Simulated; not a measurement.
Exchange energies: the exact (Fock) value of the Kohn-Sham orbitals and density-functional approximations, as 100 (|E| - |E exact|)/|E exact|, negative where the magnitude is too small. Species: Ni10+ [Ar]; Po+ [Hg] 6p3; Pb3+ [Xe] 4f14 5d10 6s1. Calculated with a radial shooting solver on a logarithmic mesh with Libxc functionals: non-relativistic Kohn-Sham, r2SCAN, spin-polarised, spherical densities, point nucleus; meta-GGA in the generalised Kohn-Sham scheme. Every spin shell is full or empty, so the densities are truly spherical. Functionals are evaluated on that one density, not self-consistently.

functional          Ni10+       Po+      Pb3+
exact (hartree)  -53.7968  -373.032  -358.502
LDA                 -7.00     -3.76     -3.79
PBE                 -0.52     -0.38     -0.37
PBEsol              -3.12     -1.80     -1.81
revPBE              -0.19     -0.29     -0.28
PW91                -0.09     +0.01     +0.02
PW86                +0.28     -0.44     -0.42
B86b                +0.05     -0.04     -0.03
APBE                +0.49     +0.20     +0.21
revTPSS             -0.63     -0.93     -0.92
r2SCAN              -0.01     -0.21     -0.19
Tao-Mo              -0.35     -0.86     -0.85
MVS                 -0.16     +0.06     +0.08

Timing: 3 timed runs behind this took 0.09 to 0.21 s of wall time each, on one thread (processor not recorded).
